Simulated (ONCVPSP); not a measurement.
# beryllium: ONCV pseudisation with Wu-Cohen, scalar-relativistic reference atom.

Be (Z = 4), optimised norm-conserving Vanderbilt (ONCV), made with ONCVPSP 4.0.1 (Wu-Cohen, scalar-relativistic). Core none, reference 1s2 2s1.5 2p0.5. Waves: 1s+2s: rc 0.90 bohr, ncon 4, nbas 7, qcut 17 1/bohr, 2 projectors; 2p: rc 4.00 bohr, ncon 4, nbas 8, qcut 3.7 1/bohr, 1 projector. Local part: polynomial inside 0.75 bohr (lpopt 3, dvloc0 2 Ha). Core correction: none.

All-electron outer shells of the reference configuration (Wu-Cohen, scalar-relativistic, ld1.x):

```csv
shell,level (eV),outermost node (bohr),outermost maximum (bohr)
1s,-106.65,–,0.27
2s,-5.85,0.59,2.04
2p,-2.24,–,2.31
```

Q: Estimate the cutoffs (Ha) at which the residual kinetic energy of the hardest occupied pseudo-wave falls to 1 and 0.1 mHa per electron.

A: 85 Ha and 100 Ha.

Q: Does the potential have ghost states?

A: No bound ghost flagged; no localised positive-energy state flagged.

Q: Which valence shell sets the plane-wave cutoff?

A: 1s: 85 Ha for 1 mHa per electron, against 67 Ha for 2s.

Q: Tests: 1s2 2s2 2p0; 1s2 2s1 2p0; 1s2 2s0 2p0; 1s2 2s0 2p1. Which has the largest error in its energy relative to the reference configuration, and how large is it?

A: 1s2 2s0 2p1, with -99 meV (all-electron minus pseudo) on +11.60 eV.

The ONCVPSP run behind this took 3.2 s of wall time on one thread (processor not recorded).
